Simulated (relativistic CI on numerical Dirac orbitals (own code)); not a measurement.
One change at a time: Th XLIV

Base calculation: Dirac-Coulomb-Breit CI, KLI orbitals optimised for each configuration, model QED (radiative potential, 1s self-energy scaled to tabulated hydrogen-like ionisation energies), unscaled Slater integrals.

Configuration list (outside the closed core [Ar] 3d10): 4s²4p⁶4d¹⁰4f, 4s²4p⁶4d⁹4f², 4s²4p⁶4d¹⁰5s, 4s²4p⁵4d¹⁰4f², 4s²4p⁶4d¹⁰5p, 4s4p⁶4d¹⁰4f², 4s²4p⁴4d¹⁰4f³, 4s²4p⁶4d¹⁰5d, 4s²4p⁶4d⁹4f5s, 4s²4p⁶4d⁸4f²5s, 4s²4p⁶4d¹⁰5f, 4s²4p⁶4d⁹5s², 4s²4p⁶4d⁹4f5p, 4p⁶4d¹⁰4f³, 4s²4p⁶4d⁹5s5p, 4s²4p⁶4d¹⁰5g. Levels of other configurations are missing.

Variants: (1) P86 correlation estimate; (2) non-relativistic limit; (3) only the first 3 configurations. Shifts of the energy above 4s²4p⁶4d¹⁰4f ²F°5/2, in cm⁻¹, for the lowest level and the first level of each name with at least 55 % of one term (blank where a level changes its place among those of its configuration and J or its character, or is not in the variant):

```csv
Level,Base,Δ(1),Δ(2),Δ(3)
4s²4p⁶4d¹⁰4f ²F°5/2,0,0,0,0
4s²4p⁶4d¹⁰4f ²F°7/2,107756,0,-107756,-10
4s²4p⁶4d⁹4f² ⁴F3/2,2203991,+1235,-61256,-5935
4s²4p⁶4d⁹4f² ⁴P1/2,2315943,+1235,,-5215
4s²4p⁶4d⁹4f² ⁴K15/2,2336032,+1234,-137864,-6488
4s²4p⁶4d⁹4f² ²D3/2,2388984,+1235,-161587,-5707
4s²4p⁶4d⁹4f² ⁴I15/2,2447464,+1234,,-6477
4s²4p⁶4d⁹4f² ²K15/2,2521390,+1234,,-6474
```

At this charge energies of transitions that change n are usually good to better than 1 %, and those within a shell (Δn = 0) to a few per cent.

Ionisation energy from the two ground configurations alone: base 2038.29 eV; P86 correlation estimate 2040.43 eV. The NIST ASD value (theoretical) is 2060 eV.

LS names give the leading component of a level, which can be under half, so a name can repeat, a term be missing and a line seem to break the LS rules.

Timing: 4 timed runs behind this took 0.18 to 1.6 s of wall time each, on one thread (processor not recorded).
